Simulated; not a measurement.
Reaction (formal hydrolysis of the In–S bond): `C[S][In]([Cl])[Cl]` + H₂O → `[OH][In]([Cl])[Cl]` + CH₃SH

Isolated molecules relaxed with PBE0-D4/def2-TZVP; ΔE leaves out vibrations. CCSD(T)/CBS is the MP2 limit (def2-TZVPP, def2-QZVPP) plus CCSD(T) − MP2 in def2-TZVPP, frozen cores. This one scheme is used for every species. Functionals use def2-TZVPP. def2 core potentials past Kr. For In outer-core shells are correlated without core-valence functions, which leaves a few kJ/mol of doubt a bond. Each species was taken in one conformer, which may not be the lowest.

Question: Is it downhill or uphill in electronic energy at CCSD(T)/CBS, and by how much? (An estimate is asked.)

Answer: Computed: Uphill: ΔE = +0.70 eV.

Question: What do these levels give: r2SCANh-D4, ωB97X-V, r2SCAN0, SCS-MP2/def2-TZVPP, HF/def2-QZVPP, HF/CBS(def2)? (Estimate.)

Answer: Computed: r2SCANh-D4 0.70, ωB97X-V 0.62, r2SCAN0 0.71, SCS-MP2/def2-TZVPP 0.65, HF/def2-QZVPP 0.60, HF/CBS(def2) 0.59 eV.

Largest T1 diagnostic among the species: 0.014.

From PBE to PBE0 (25 % exact exchange), in def2-TZVPP and without D4, ΔE moves by +0.05 eV. The D4 term adds +0.09 eV with B3LYP and +0.05 eV with PBE0; it sums over pairs of atoms, weighted by their polarisabilities, and B3LYP, whose exchange is more repulsive, gets the larger term. Leaving LDA and LC-ωPBE aside and taking each functional with its dispersion term where it has one, the values, not all of them listed here, spread over 0.14 eV, from ωB97X-V to HSE06-D4. LDA lies +0.08 eV from PBE without D4.

B3LYP here is the variant with VWN-RPA as its local correlation; programs differ in this.

Wall-clock times of runs on species here (3 to 8 atoms): LC-wPBE/def2-TZVPP single point (2 runs), 0.4 to 3.1 s each on 4 threads; wB97X-V/def2-TZVPP single point (4 runs), 0.5 to 10 s each on 2 to 4 threads; PBE0-D4/def2-TZVP relaxation (4 runs), 0.8 to 99 s each on 2 to 4 threads; PBE0-D4/def2-TZVP vibrational analysis (4 runs), 0.8 s to 2.8 min each on 2 to 4 threads. They ran on Arm Neoverse V2 or Intel Xeon 6975P-C (where recorded). Some hosts were shared, so the times are rough. The program was a development build.
